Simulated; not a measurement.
Consider the redistribution: `[F][AlH][CH2][SiH2]S` + `BBr` → `[F][AlH][Br]` + `BC[SiH2]S`.

Program: an electronic-structure code. Geometries: PBE0-D4/def2-TZVP. ΔE: electronic, gas phase. CBS: MP2 limit from def2 TZ/QZ plus the TZ coupled-cluster correction, frozen cores. Functionals use def2-TZVPP. B3LYP here is the variant with VWN-RPA as its local correlation; programs differ in this. For Br outer-core shells are correlated without core-valence functions, which leaves a few kJ/mol of doubt a bond. Scalar relativity is left out up to krypton. One conformer a species, not always the lowest. Close contacts that the SMILES don't draw, and that count in the energies: S···Al 2.56 Å in `[F][AlH][CH2][SiH2]S`.

`[F][AlH][CH2][SiH2]S`:

Cartesian coordinates in Å:
```
F -2.337 0.995 0.678
Al -1.397 -0.370 0.493
C 0.487 -0.130 1.095
Si 1.245 0.000 -0.569
S -0.551 0.088 -1.879
H -2.099 -1.786 0.462
H 0.582 0.799 1.664
H 0.891 -0.958 1.681
H 2.054 1.198 -0.906
H 1.912 -1.232 -1.055
H -0.787 1.395 -1.664
```

`BBr`:

```xyz
4

B     0.066   -0.131   -0.129
Br   -0.575    1.136    1.119
H    -0.429   -1.211   -0.127
H     0.938    0.206   -0.863
```

`[F][AlH][Br]`:

Cartesian coordinates in Å:
```
F -1.359 0.796 -0.618
Al -0.098 0.048 0.119
Br 1.525 -0.779 -1.180
H -0.068 -0.065 1.678
```

`BC[SiH2]S`:

Z-matrix (Å, degrees):
```
C
Si 1 1.889
B 1 1.535 2 108.0
H 1 1.095 2 103.9 3 -121.6
H 1 1.094 2 104.3 3 122.7
S 2 2.139 1 111.6 3 -173.6
H 2 1.483 1 111.5 3 -58.0
H 2 1.484 1 109.7 3 63.8
H 3 1.197 1 120.6 2 90.2
H 3 1.198 1 120.7 2 -86.1
H 6 1.344 2 94.8 1 -64.3
```

```tsv
level	ΔE (kJ/mol)
PBE-D4	-33.8
r2SCAN-D4	-40.7
B3LYP-D4	-46.9
B2PLYP	-50.1
B3LYP	-54.3
MP2/def2-QZVPP	-43.8
SCS-MP2/def2-QZVPP	-48.0
CCSD/CBS(def2)	-49.5
```

(1) What does CCSD(T)/CBS give? (Estimate.)

Largest T1 diagnostic among the species: 0.012.

Results:

(1) Computed: -44.1 kJ/mol. The listed levels differ from it by 10.3, 3.4, -2.8, -6.0, -10.2, 0.3, -3.9, -5.4 kJ/mol.

The D4 term adds +7.4 kJ/mol with B3LYP and +3.7 kJ/mol with PBE0; it sums over pairs of atoms, weighted by their polarisabilities, and B3LYP, whose exchange is more repulsive, gets the larger term. In def2-TZVPP, CCSD(T) changes the Hartree–Fock value by +31.9 kJ/mol (the triples alone add +5.4 kJ/mol) and MP2 changes it by +31.8 kJ/mol.

CCSD(T)/CBS has its own doubt, a few kJ/mol and more with outer-core shells, so smaller differences from it don't rank the levels.

Wall-clock times of runs on species here (4 to 11 atoms): PBE-D4/def2-TZVPP single point (4 runs), 0.55 to 4.1 s each; B3LYP-D4/def2-TZVPP single point (4 runs), 0.85 to 7.5 s each; r2SCAN-D4/def2-TZVPP single point (4 runs), 1.1 to 7.5 s each; MP2/def2-QZVPP single point (3 runs), 2.8 to 33 s each; PBE0-D4/def2-TZVP relaxation (4 runs), 4.5 to 63 s each; CCSD(T)/def2-TZVPP single point (4 runs), 4.1 s to 8.1 min each. They ran on 2 to 4 threads of Arm Neoverse V1 or Intel Xeon Platinum 8488C (where recorded). Some hosts were shared, so the times are rough. The program was a development build.
